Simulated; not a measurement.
`[Cl][InH2]` + `N=C=O` → `O=C=[N][InH2]` + HCl  (ligand exchange at the In–Cl bond)

Computed with an electronic-structure code on PBE0-D4/def2-TZVP structures; ΔE is electronic, products minus reactants. CCSD(T)/CBS adds triple-zeta CCSD(T) − MP2 to the extrapolated MP2 energy (def2 sets, frozen cores). This one scheme is used for every species. Elements past krypton have def2 core potentials. For In outer-core shells are correlated without core-valence functions, which leaves a few kJ/mol of doubt a bond. One conformer a species, not always the lowest.

```tsv
species	MP2/CBS(def2) energy (Eh)
`[Cl][InH2]`	-650.78059
`N=C=O`	-168.49387
`O=C=[N][InH2]`	-358.90392
HCl	-460.35267
```

**Question.** Work out ΔE.

**Answer.** ΔE = (-358.90392) + (-460.35267) − (-650.78059) − (-168.49387) = 0.01787 Eh = +11.2 kcal/mol. CCSD(T)/CBS gives +11.4 kcal/mol.

Largest T1 diagnostic among the species: 0.018.

In def2-TZVPP, CCSD(T) changes the Hartree–Fock value by −2.4 kcal/mol (the triples alone add −0.1 kcal/mol) and MP2 changes it by −2.6 kcal/mol. Leaving LDA and LC-ωPBE aside and taking each functional with its dispersion term where it has one, the values, not all of them listed here, spread over 1.7 kcal/mol, from PBE-QIDH to B97M-V.

Wall times of runs on species here (2 to 6 atoms): PBE0-D4/def2-TZVPP single point (4 runs), 0.2 to 1.1 s each; PBE0-D4/def2-TZVP vibrational analysis (4 runs), 1.5 to 26 s each. They ran on 2 to 4 threads of Arm Neoverse V1 or Intel Xeon 6975P-C (where recorded). Some hosts were shared, so the times are rough. The program was a development build.
